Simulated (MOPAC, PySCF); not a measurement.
C10H8BF, SMILES `Bc1c2-c(ccc2)cccc1F`, neutral singlet in the gas phase. 

Cartesian coordinates (Å):
SMILES: Bc1c(F)cccc2cccc1-2
```xyz
20

B      2.6024    -0.9600    -0.0613
C      1.0482    -0.7534    -0.0592
C      0.3333    -1.9470    -0.1621
F      1.1574    -3.0402    -0.2534
C     -1.0253    -2.2335    -0.1911
C     -2.0986    -1.3411    -0.1183
C     -2.0639     0.0517    -0.0009
C     -0.9599     0.9009     0.0718
C     -1.0083     2.3042     0.1876
C      0.3076     2.7973     0.2286
C      1.2208     1.7290     0.1412
C      0.4947     0.5262     0.0419
H      3.1877    -1.1645     0.9722
H      3.2240    -0.8865    -1.0913
H     -1.2580    -3.2984    -0.2822
H     -3.0915    -1.7961    -0.1590
H     -3.0382     0.5505     0.0394
H     -1.9223     2.8952     0.2344
H      0.5816     3.8499     0.3143
H      2.3082     1.8157     0.1475
```
Charge 0, spin multiplicity 1.

All levels are single points at this geometry (B3LYP-D3(BJ)/def2-SVP); Pople sets use spherical d functions. Orbital energies aren't observables, and empty levels follow the basis.

PM7 in MOPAC gives HOMO (eV) = -8.31.

Problem. Estimate the HOMO (eV) from each of these levels: PBE-D3(BJ)/def2-TZVP in PySCF; TPSSh-D3(BJ)/def2-TZVP in PySCF; B3LYP/3-21G in PySCF; B3LYP/6-311+G** in PySCF; M06-2X/6-31G* in PySCF; PBE/6-31G* in PySCF; SVWN5/6-31G* in PySCF; HF/3-21G in PySCF; HF/6-31G* in PySCF; HF/STO-3G in PySCF; AM1 in MOPAC; PM3 in MOPAC.

Solution. 
```
level                            HOMO (eV)
-------------------------------  ---------
PBE-D3(BJ)/def2-TZVP in PySCF        -5.01
TPSSh-D3(BJ)/def2-TZVP in PySCF      -5.30
B3LYP/3-21G in PySCF                 -5.39
B3LYP/6-311+G** in PySCF             -5.70
M06-2X/6-31G* in PySCF               -6.50
PBE/6-31G* in PySCF                  -4.66
SVWN5/6-31G* in PySCF                -4.83
HF/3-21G in PySCF                    -7.27
HF/6-31G* in PySCF                   -7.08
HF/STO-3G in PySCF                   -5.00
AM1 in MOPAC                         -8.06
PM3 in MOPAC                         -8.24
```
